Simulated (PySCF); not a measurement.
**MP2, SCS-MP2 and SOS-MP2 from spin components**

System: thiophene (C4H4S), singlet, at a GFN2-xTB geometry. Level: MP2/STO-3G run with PySCF. Sums are taken with unrounded values, so a last digit can differ.

Input for PySCF:
```python
from pyscf import gto, scf, mp

mol = gto.Mole()
mol.atom = '''
    S     0.008638   -0.007341    1.192886
    C     0.002988    1.225833   -0.005095
    C    -0.003171   -1.225678   -0.020136
    C    -0.007387    0.715073   -1.261196
    C    -0.010941   -0.699498   -1.269875
    H     0.007731    2.253480    0.299008
    H    -0.003601   -2.256990    0.271334
    H    -0.012358    1.318248   -2.151350
    H    -0.018915   -1.291672   -2.167363
'''
mol.basis = 'sto-3g'
mol.charge = 0
mol.spin = 0
mol.verbose = 4
mol.build()

mf = scf.RHF(mol)
mf.kernel()

pt = mp.MP2(mf)
pt.kernel()
print('E(MP2) = %.10f' % pt.e_tot)
```

It gave an SCF energy of -545.089845 Eh, a same-spin correlation energy of -0.053342 Eh and an opposite-spin one of -0.216708 Eh.

Task: Work out the MP2, SCS-MP2 (6/5 and 1/3) and SOS-MP2 (1.3 and 0) correlation and total energies.

Result: MP2: -0.216708 + (-0.053342) = -0.270050 Eh, total -545.359895 Eh, as the program printed. SCS-MP2: 1.2 × (-0.216708) + (-0.053342)/3 = -0.277830 Eh, total -545.367675 Eh. SOS-MP2: 1.3 × (-0.216708) = -0.281720 Eh, total -545.371566 Eh. Opposite spins carry 80 % of the MP2 correlation; same-spin pairs are already kept apart by exchange.
